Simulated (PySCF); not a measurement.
Correlation energy of Ga²⁺ (gallium, charge +2)

[Ar] 3d9 4s2, 2D determinant (an excited configuration). All numbers are calculated (PySCF 2.14, no relativity, point nucleus, in def2-TZVPPD). Frozen: [Ne]; 19 electrons correlated.

| level | correlation energy (mhartree) |
| --- | --- |
| CCSD | -230.67 |
| (T) | -5.52 |
| CCSD(T) | -236.19 |

Diagnostics: T1 = 0.0065, D1 = 0.0129, largest double amplitude 0.101.

Cost of the coupled-cluster step: of the order of 18 core-seconds, for 19 correlated electrons.

This basis was not built for core-valence correlation, so the inner-shell part is incomplete.
